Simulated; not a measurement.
(1) Predict a relaxed structure of [closo-2-CB6 (H on C)]- (CH₇B₆⁻), charge -1, singlet, at PBE-D4/def2-SVPD.

Answers

(1) 
Cartesian coordinates in Å:
```
B -0.582 -0.573 -1.139
B -1.039 0.365 0.360
B 0.565 1.191 0.531
B 0.383 -0.257 1.323
B 1.054 -0.300 -0.375
B -0.042 0.993 -1.016
C -0.285 -1.188 0.264
H -1.098 -1.199 -2.041
H -0.535 -2.232 0.496
H -2.162 0.581 0.773
H 1.051 2.196 1.006
H 0.662 -0.623 2.446
H 2.114 -0.778 -0.729
H -0.088 1.823 -1.899
```
 This is one stationary point.

Time and hardware: the PBE-D4/def2-SVPD relaxation behind this (14 atoms in its input) took 6 s (wall time) on 4 threads of Intel Xeon at 2.6 GHz. The host was shared with other jobs. The program was a development build.
